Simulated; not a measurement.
Vertical singlet–triplet gap (eV) of eight silicon and germanium compounds: PBE beside CAM-B3LYP, computed with an electronic-structure code for isolated molecules in the bases named; differences from unrounded values. The eight are the first of their class met in an unordered collection, after screening for sound electronic states; none was chosen by its value. Functionals give these values as differences of separate SCF runs (ΔSCF), EOM-CCSD as a root; each molecule has one DFT geometry for both levels.

```csv
molecule,basis,CAM-B3LYP,PBE,difference
"Si(Cl)2(Me)(OH) (CH₄Cl₂OSi), SMILES Cl[Si](Cl)(C)O",def2-SVPD,7.74,6.72,-1.02
"C2H5FOSi2, SMILES O=C1C[SiH2][Si@@H]1F",def2-SVPD,2.45,2.19,-0.26
"Si(H)(SH)3 (H4S3Si), SMILES S[SiH](S)S",def2-SVPD,5.75,4.99,-0.76
"C₂H₇NSi₂, SMILES C(#C[SiH2]N)[SiH3]",def2-SVPD,4.78,4.56,-0.22
"GeF2Cl2, SMILES [F][Ge]([F])([Cl])[Cl]",def2-SVPD,6.14,5.41,-0.72
"N,N-disilylmethanamine (CH₉NSi₂), SMILES CN([SiH3])[SiH3]",def2-SVPD,5.76,5.02,-0.74
"Si(F)2(GeH3)(OH) (F2GeH4OSi), SMILES [GeH3][Si](F)(O)F",def2-SVPD,7.23,6.68,-0.55
"C3H9FSi2, SMILES F[C@]1([SiH3])C[C@H]1[SiH3]",def2-SVPD,7.47,6.53,-0.94
```

PBE lies below CAM-B3LYP in 8 and above it in 0 of the eight; the mean signed difference is -0.65 and the largest -1.02 eV.
